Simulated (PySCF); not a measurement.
# Electric field gradients and quadrupole coupling constants

Compound: C6H8OS.
Geometry (GFN2-xTB, Å), atoms numbered from 1 in this order:
```xyz
16
C6H8OS angstrom
C     -2.3347    0.3215    0.2823
C     -1.1599   -0.4151   -0.2540
S     -1.1650   -1.1164   -1.7205
C      0.0480   -0.3812    0.6138
C      1.3682   -0.9866    0.1049
C      2.0185    0.4087    0.0917
C      0.7249    0.9998    0.5800
O      0.3241    2.0949    0.8319
H     -2.0325    1.3392    0.5401
H     -2.6985   -0.1513    1.1951
H     -3.1391    0.3518   -0.4473
H     -0.2229   -0.6528    1.6368
H      1.2722   -1.4419   -0.8777
H      1.8250   -1.6958    0.7896
H      2.3135    0.7795   -0.8889
H      2.8506    0.5548    0.7783
```

Field gradients from the PBE0/pcSseg-1 density (PySCF, non-relativistic), principal values in atomic units, ordered |Vxx| ≤ |Vyy| ≤ |Vzz|:

| atom | Vxx | Vyy | Vzz |
| --- | --- | --- | --- |
| S3 | 1.1924 | 1.6635 | -2.8559 |
| O8 | 0.3913 | 1.3354 | -1.7266 |

Task: Find the asymmetry η = (Vxx − Vyy)/Vzz and the couplings χ = eQV/h (234.96 MHz × Q in barn × V in au), with Q(33S) = −0.0678 b, Q(17O) = −0.0256 b.

Result: 
```csv
atom,environment,nucleus,η,χzz (MHz),χxx (MHz),χyy (MHz)
S3,thiocarbonyl sulfur,33S,0.16,45.50,-19.00,-26.50
O8,ketone oxygen,17O,0.55,10.39,-2.35,-8.03
```

Task: What is Vzz at S3 in SI units (1 au = 9.71736 × 10²¹ V/m²)?

Result: -2.8559 au = -27.752 × 10²¹ V/m².

Were the hydrogens deuterons (Q(2H) = 0.00286 b), χzz would run from 199 kHz (H9) to 212 kHz (H14).

One conformer (not necessarily the lowest) at the GFN2-xTB geometry, without solvent, vibrations or thermal averaging. GFN2-xTB bond lengths can be off by several hundredths of an ångström, more for odd bonds, and the gradients follow them. With a basis this small, the couplings can be 20 % off.

Timing: the PBE0/pcSseg-1 NMR shielding run behind this (16 atoms in its input) took 81 s (wall time) on one thread of Intel Xeon at 2.5 GHz, with a peak memory of 0.84 GiB. The host was shared with other jobs.
